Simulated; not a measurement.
Consider the cleavage of the B–Si bond: `B[SiH2][SiH3]` + `CC(C)N` → `BNC(C)C` + `[SiH3][SiH3]`.

Computed with an electronic-structure code on PBE0-D4/def2-TZVP structures; ΔE is electronic, products minus reactants. CCSD(T)/CBS adds triple-zeta CCSD(T) − MP2 to the extrapolated MP2 energy (def2 sets, frozen cores). One conformer a species, not always the lowest.

`B[SiH2][SiH3]`:

Cartesian coordinates in Å:
```
B -1.153 -1.167 0.959
Si 0.591 -0.832 0.064
Si 0.370 1.386 -0.700
H -1.320 -0.877 2.106
H -2.093 -1.567 0.338
H 0.856 -1.686 -1.128
H 1.776 -0.872 0.965
H 0.170 2.312 0.446
H -0.796 1.507 -1.616
H 1.598 1.795 -1.435
```

`CC(C)N`:

Z-matrix (Å, degrees):
```
C
C 1 1.517
H 1 1.094 2 111.2
H 1 1.093 2 110.1 3 119.6
H 1 1.092 2 111.0 3 -119.9
C 2 1.517 1 111.4 3 179.9
N 2 1.458 1 108.8 3 -60.1
H 2 1.104 1 107.8 3 61.7
H 6 1.094 2 111.2 1 -179.8
H 6 1.092 2 111.0 1 -59.9
H 6 1.093 2 110.1 1 60.5
H 7 1.013 2 110.6 1 60.0
H 7 1.013 2 110.6 1 178.4
```

`BNC(C)C`:

```xyz
15

B    -0.598   -1.393   -1.716
N    -0.421   -0.918   -0.429
C     0.161    0.351   -0.030
C    -0.851    1.192    0.732
C     1.428    0.132    0.783
H    -0.246   -0.714   -2.638
H    -1.097   -2.471   -1.871
H    -0.715   -1.486    0.354
H     0.421    0.867   -0.958
H    -0.426    2.160    1.007
H    -1.745    1.364    0.130
H    -1.155    0.689    1.656
H     2.156   -0.450    0.215
H     1.884    1.086    1.058
H     1.205   -0.410    1.708
```

`[SiH3][SiH3]`:

Z-matrix (Å, degrees):
```
Si
Si 1 2.338
H 1 1.488 2 110.3
H 1 1.488 2 110.3 3 120.0
H 1 1.488 2 110.3 3 -120.0
H 2 1.488 1 110.3 3 59.9
H 2 1.488 1 110.3 3 179.9
H 2 1.488 1 110.3 3 -60.1
```

```json
{"species": "`B[SiH2][SiH3]`", "HF/def2-TZVPP energy (Eh)": "-606.60960"}
{"species": "`CC(C)N`", "HF/def2-TZVPP energy (Eh)": "-173.36074"}
{"species": "`BNC(C)C`", "HF/def2-TZVPP energy (Eh)": "-198.67045"}
{"species": "`[SiH3][SiH3]`", "HF/def2-TZVPP energy (Eh)": "-581.36542"}
```

(1) Work out ΔE.

Largest T1 diagnostic among the species: 0.014.

Results:

(1) ΔE = (-198.67045) + (-581.36542) − (-606.60960) − (-173.36074) = -0.06553 Eh = -172.0 kJ/mol. CCSD(T)/CBS gives -170.5 kJ/mol.

Leaving LDA and LC-ωPBE aside and taking each functional with its dispersion term where it has one, the values, not all of them listed here, spread over 16.9 kJ/mol, from CAM-B3LYP-D4 to revPBE-D4. LDA lies −14.1 kJ/mol from PBE without D4. At CCSD(T), def2-SVP lies −21.0 kJ/mol from the extrapolated value and def2-TZVPP −2.0 kJ/mol.

Wall-clock times of runs on species here (8 to 15 atoms): revPBE-D4/def2-TZVPP single point (4 runs), 1.1 to 2.4 s each; PBE0-D4/def2-TZVPP single point (4 runs), 1.5 to 3.6 s each; CCSD(T)/def2-SVP single point (4 runs), 0.6 to 7.5 s each; CAM-B3LYP-D4/def2-TZVPP single point (4 runs), 1.7 to 4 s each; PBE0-D4/def2-TZVP relaxation (4 runs), 6 to 19 s each; PBE0-D4/def2-TZVP vibrational analysis (4 runs), 20 s to 2.9 min each. They ran on 2 to 4 threads of Arm Neoverse V1 or Arm Neoverse V2 (where recorded). Some hosts were shared with other jobs. The program was a development build.
